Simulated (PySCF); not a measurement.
Working out the ionisation energy of Po

Po [Xe] 4f14 5d10 6s2 6p4 (3P) → Po⁺ [Xe] 4f14 5d10 6s2 6p3 (4S). All numbers are calculated (PySCF 2.14, scalar relativity through the core potential, in aug-cc-pVQZ-PP with one added diffuse shell each of s, p, d, f, g type with ECP60MDF (8s8p6d4f3g, 117 functions)). Frozen: 5s2 5p6 5d10. Energies in hartree (1 hartree = 27.21139 eV):

```tsv
part	Po (lower)	Po⁺ (upper)
UHF	-236.726885	-236.459915
MP2 opposite-spin	-0.066011	-0.042058
MP2 same-spin	-0.018543	-0.015580
```

What does Hartree-Fock give?

(-236.459915) − (-236.726885) = 0.266970 hartree = 7.265 eV.

What do MP2 and SCS-MP2 (6/5 opposite-spin, 1/3 same-spin) give?

The opposite-spin parts differ by 0.652 eV and the same-spin parts by 0.081 eV. MP2: 7.265 + (0.652) + (0.081) = 7.998 eV. SCS-MP2: 7.265 + 1.2 × (0.652) + (0.081)/3 = 8.074 eV.

Reference: 8.418 eV (measured; NIST Atomic Spectra Database, ionization energies), between the lowest levels; spin-orbit coupling is absent from the calculation.

What remains against the reference includes basis incompleteness, the frozen core and correlation beyond second order.
